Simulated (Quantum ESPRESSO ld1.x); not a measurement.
The polonium ion Po13+, configuration [Xe] 4f14 5d3 (the NIST ground configuration).

Calculated with ld1.x of Quantum ESPRESSO 7.5: Dirac Kohn-Sham, BLYP, spin-unpolarised, spherical densities, point nucleus; open shells are shared between the two j in proportion to 2j + 1.

Energy parts (eV):
| part | energy |
|---|---|
| total | -604013 |
| kinetic | 710265 |
| electron-nucleus | -1517410 |
| Hartree | 214000 |
| exchange-correlation | -10868 |

Orbitals (lengths in bohr, moments of r in powers of bohr; r(90%) holds 90 % of the orbital's charge):
| orbital | occ. | eigenvalue (eV) | r(90%) | <r^4> |
|---|---|---|---|---|
| 1s1/2 | 2 | -93367.9 | 0.0285 | 3.130e-07 |
| 2s1/2 | 2 | -17035.9 | 0.102 | 0.00004439 |
| 2p1/2 | 2 | -16383.0 | 0.0887 | 0.00002603 |
| 2p3/2 | 4 | -13925.1 | 0.101 | 0.00004323 |
| 3s1/2 | 2 | -4315.61 | 0.248 | 0.001595 |
| 3p1/2 | 2 | -4020.91 | 0.239 | 0.001376 |
| 3p3/2 | 4 | -3468.35 | 0.262 | 0.001997 |
| 3d3/2 | 4 | -2988.38 | 0.236 | 0.001298 |
| 3d5/2 | 6 | -2871.67 | 0.243 | 0.001449 |
| 4s1/2 | 2 | -1185.15 | 0.530 | 0.03420 |
| 4p1/2 | 2 | -1056.43 | 0.537 | 0.03575 |
| 4p3/2 | 4 | -918.847 | 0.585 | 0.05069 |
| 4d3/2 | 4 | -710.121 | 0.604 | 0.05672 |
| 4d5/2 | 6 | -684.373 | 0.620 | 0.06274 |
| 4f5/2 | 6 | -412.512 | 0.662 | 0.08170 |
| 4f7/2 | 8 | -406.417 | 0.670 | 0.08589 |
| 5s1/2 | 2 | -397.363 | 1.10 | 0.6504 |
| 5p1/2 | 2 | -349.948 | 1.16 | 0.7937 |
| 5p3/2 | 4 | -318.794 | 1.25 | 1.080 |
| 5d3/2 | 1.2 | -247.127 | 1.41 | 1.722 |
| 5d5/2 | 1.8 | -242.090 | 1.44 | 1.865 |

The highest occupied level is 5d5/2 at -242.09 eV. Summed over all electrons, <r^2> = 16.64 bohr^2, which gives a Langevin (diamagnetic) susceptibility term of -13.2 x 10^-6 cm^3/mol. For comparison, the ionisation energy in NIST's Atomic Spectra Database is 257 eV (theoretical). In exact Kohn-Sham theory the highest level is minus the ionisation energy; the functional's error, spin-orbit coupling or QED terms that a run lacks, the filling of open shells and the uncertainty of a tabulated value can all part the two. The density falls to 0.001 e/bohr^3 at r = 2.15 bohr.

Beside tabulated values, note that spin-unpolarised runs miss the spin-polarisation part of the exchange energy of open shells.

The run behind this took 1.7 s (wall time) on one thread (processor not recorded).
